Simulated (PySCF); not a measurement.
An unknown is described by computed data only.

Elements present: C, H, O and Si. Monoisotopic mass: 111.9981 u.

| Quantity | Value |
| --- | --- |
| UV, strongest line | among the 8 lowest singlet transitions: S5 at 6.64 eV (187 nm, f = 0.393) [TDDFT B3LYP/def2-SVPD] |
| 13C NMR | chemical shifts (computed TMS as zero) by class: 93.7 (1 C), 85.3 (1 C), 74.6 (1 C), 73.9 (1 C) ppm [GIAO PBE0/pcSseg-1] |
| Dipole | 1.89 D [B3LYP/def2-SVPD] |
| Polarisability | 85.4 au [B3LYP/def2-SVPD] |
| Rotational structure | rotational constants A, B, C: 6.822, 0.846, 0.784 GHz [GFN2-xTB] |
| 1H NMR | chemical shifts (computed TMS as zero) by class: 4.79 (1 H), 1.79 (2 H), 1.33 (1 H) ppm [GIAO PBE0/pcSseg-1] |
| UV, first state | lowest singlet excitation: 4.47 eV (278 nm, f = 0.000) [TDDFT B3LYP/def2-SVPD] |
| NMR, other nuclei | isotropic shieldings of nuclei other than C and H, by class: 291 (2 O), 403 (1 Si) ppm [GIAO PBE0/pcSseg-1] |

The electronic properties come from PySCF, for the isolated species, density fitting. Levels stand in brackets. Geometry: GFN2-xTB, one conformer, isolated molecule. NMR classes are plain means over equivalent atoms (diastereotopic ones count apart unless rotation or inversion swaps them), as if these changed places fast.

Task: Which formula fits the mass and the elements?

Result: C4H4O2Si (calculated 111.9981). No other formula that holds each of these elements comes within 0.0003 u with a fitting electron parity and a possible valence count.

Task: What is the compound? Reason from the data.

Result: Numbering: `[CH:1]#[C:2][C:3]#[C:4][SiH:5]([OH:6])[OH:7]`. Its formula, C4H4O2Si, gives 4 degrees of unsaturation: 0 rings and 4 π bonds in the structure found. 4 carbons fall into 4 classes; from least to most shielded: alkyne carbon [C3] (93.7 ppm), alkyne carbon [C4] (85.3 ppm), terminal alkyne carbon [C1] (74.6 ppm), alkyne carbon [C2] (73.9 ppm). Hydrogen classes from least to most shielded: 1 H on an oxygen-bound silicon, Si5 (4.79 ppm), 2 H on 2 silanol oxygens, O6/O7 (1.79 ppm, a mean of values up to 0.6 ppm apart in this geometry), 1 H on a terminal alkyne carbon, C1 (1.33 ppm). The other shieldings belong to: 291 ppm, silanol oxygen [O6/O7]; 403 ppm, oxygen-bound silicon [Si5]. By its constants the optimised geometry is an asymmetric top. Structure: `C#CC#C[SiH](O)O`. Computed isomers that give other values at the same levels: `C#C[SiH2]C(=O)C=O` (13C chemical shifts (computed TMS as zero) by class: 243.8 (1 C), 206.2 (1 C), 109.5 (1 C), 81.9 (1 C) ppm); `O=c1cc([SiH3])c1=O` (13C chemical shifts (computed TMS as zero) by class: 219.2 (1 C), 208.1 (1 C), 205.9 (1 C), 202.2 (1 C) ppm); `C#C[Si](O)(O)C#C` (13C chemical shifts (computed TMS as zero) by class: 97.4 (2 C), 89.9 (2 C) ppm). The assignments are read from this structure; whether some other isomer fits the data as well wasn't checked.

Shape of the structure used: `[CH:1]#[C:2][C:3]#[C:4][SiH:5]([OH:6])[OH:7]`: H–O6–Si5–C4 -92°, H–O7–Si5–C4 -55°.

Wall time of the runs with 11 atoms in the input: PBE0/pcSseg-1 NMR shielding (4 runs), 14 to 34 s each; TDDFT B3LYP/def2-SVPD, 41 s. They ran on one thread of various AMD EPYC and Arm Neoverse processors. The times give a sense of scale, and aren't a controlled comparison. The hosts were shared with other jobs, which can slow a run.
